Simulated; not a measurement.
Saddle point of CH5F2NSi, closed shell (CH₅N ([CH3][NH2]) + SiF₂ → CH₅F₂NSi ([CH3][NH][SiH]([F])[F]); bonds formed: Si1–H4; dative contacts that become bonds: Si1–N5; bonds broken: H4–N5), PBE0-D4/def2-TZVP structure:

```
atom    x (Å)    y (Å)    z (Å)
 Si1  -0.5324  -0.1463  -1.6045
  F2   0.2730  -1.3586  -2.2836
  F3  -1.7652  -0.8685  -0.8654
  H4  -0.2778   1.3232  -0.9639
  N5   0.3987   0.4077  -0.1273
  C6   0.1860   0.0632   1.2754
  H7   1.3563   0.6765  -0.3360
  H8  -0.8733  -0.1442   1.4266
  H9   0.7476  -0.8348   1.5480
 H10   0.4869   0.8818   1.9310
```

Energies are electronic, without zero-point energy. Barriers and step energies count from the start structure reached by relaxing down the imaginary mode; all methods use the PBE0-D4 structures, on which another method's saddle can fall below an end. Computed with an electronic-structure code (basis: def2-TZVPP, with def2-QZVPP for the basis limit); correlated methods freeze the cores. B3LYP uses VWN-RPA correlation. Extrapolation: Hartree–Fock as exp(−7.88 √X), correlation as X^−2.97.

| method | barrier (kcal/mol) | step energy (kcal/mol) |
| --- | --- | --- |
| SPW92 | 33.29 | -26.85 |
| PBE-D4 | 36.20 | -26.48 |
| BLYP-D4 | 38.80 | -26.44 |
| r2SCAN-D4 | 37.05 | -32.63 |
| B97M-V | 39.71 | -30.99 |
| PBE0-D4 | 40.61 | -30.45 |
| B3LYP-D4 | 42.12 | -29.83 |
| r2SCAN0-D4 | ? | -34.26 |
| BHLYP-D4 | 47.59 | -33.85 |
| CAM-B3LYP-D4 | 44.09 | -31.55 |
| wB97X-V | 44.58 | -32.04 |
| wB97M-V | 45.34 | -28.86 |
| B2PLYP | 42.33 | -31.99 |
| PBE-QIDH | 42.90 | -34.28 |
| RPA on PBE | ? | -29.74 |
| HF | 56.64 | -38.87 |
| MP2 | ? | -34.54 |
| CCSD | 46.47 | -32.72 |
| CCSD(T) | 43.76 | -31.73 |

Fill in the withheld barriers. (An estimate is asked for; the value comes from the calculation.)

The calculation gives: r2SCAN0-D4 41.12; MP2 41.76; RPA on PBE 43.30 kcal/mol. Each is the energy of the saddle less that of the start structure, by the same method.

For comparison, the barrier by CCSD(T) at an estimated basis limit (MP2 extrapolated from triple and quadruple zeta, plus CCSD(T) − MP2 in triple zeta) is 43.07 kcal/mol.

No T1 diagnostic of these runs exceeds 0.014. The restricted Hartree–Fock reference is unstable towards an unrestricted one at one or more of these structures.

Losses and insertions of silylenes and their heavier kin drive the gas-phase chemistry of silicon and germanium vapour deposition.

Labels in which every atom is bracketed show which atoms are joined, not bond orders.

For scale, one of the runs: CCSD(T)/def2-TZVPP, 236 basis functions, launched by `dft run in.yaml --threads 4 --pin off --events-out ev --progress --plain --max-ram 9574MiB`. The run took 2.9 min on 4 CPU threads of an Intel Xeon (shared host), with 4.6 GiB of host memory at its peak.
